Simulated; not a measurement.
Reactions of `BC([SiH3])OC`.

Isolated molecules relaxed with PBE0-D4/def2-TZVP; ΔE leaves out vibrations. CCSD(T)/CBS adds triple-zeta CCSD(T) − MP2 to the extrapolated MP2 energy (def2 sets, frozen cores). This one scheme is used for every species. DFT in def2-TZVPP. For Br outer-core shells are correlated without core-valence functions, which leaves a few kJ/mol of doubt a bond. Scalar relativity is left out up to krypton. Each species was taken in one conformer, which may not be the lowest.

```csv
reaction,B2PLYP (kJ/mol),r2SCAN-D4 (kJ/mol),CCSD(T)/CBS(def2) (kJ/mol)
`BC([SiH3])OC` + HBr → `BC([SiH3])Br` + CH₃OH,-39,-27,-42
`BC([SiH3])OC` → `BCOC` + `[SiH2]`,222,259,231
`BC([SiH3])OC` + NH₃ → `COC(N)[SiH3]` + BH₃,74,89,78
`BC([SiH3])OC` → `BO[SiH](C)C`,-424,-412,-424
`BC([SiH3])OC` + `C=NCO` → `C=NCO[SiH3]` + `BCOC`,-102,-87,-94
`BC([SiH3])OC` + `O[Si]S` → `[SiH3]O[Si]S` + `BCOC`,-113,-95,-105
```

Largest T1 diagnostic: 0.015, for `O[Si]S`.

Wall-clock times of runs on species here: CCSD(T)/def2-TZVPP single point (14 runs), 0.35 s to 5.7 min each. They ran on 2 to 4 threads of various AMD EPYC and Arm Neoverse processors (where recorded), plus one NVIDIA H100 GPU for one of the runs. Some shared hosts and GPUs; development build.
